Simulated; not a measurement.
Results of a calculation; reference values are marked as such.
Species: B II. Configuration: [He] 2s2. Level of theory: Dirac Kohn-Sham, PBE, spin-unpolarised, spherical densities, point nucleus (a radial shooting solver on a logarithmic mesh with Libxc functionals).

Unscreened Slater integrals over Kohn-Sham orbitals (eV). Large and small components are both included. Empty in this configuration: 2p1/2.

integral          value
F0(2s1/2,2s1/2)  13.857
F0(2s1/2,1s1/2)  19.460
G0(2s1/2,1s1/2)  1.4361
F0(2s1/2,2p1/2)  13.657
G1(2s1/2,2p1/2)  8.5196
F0(1s1/2,1s1/2)  78.108
F0(1s1/2,2p1/2)  19.048
G1(1s1/2,2p1/2)  1.8458
F0(2p1/2,2p1/2)  13.533

Time and hardware: the run behind this took 0.04 s (wall time) on one thread (processor not recorded).
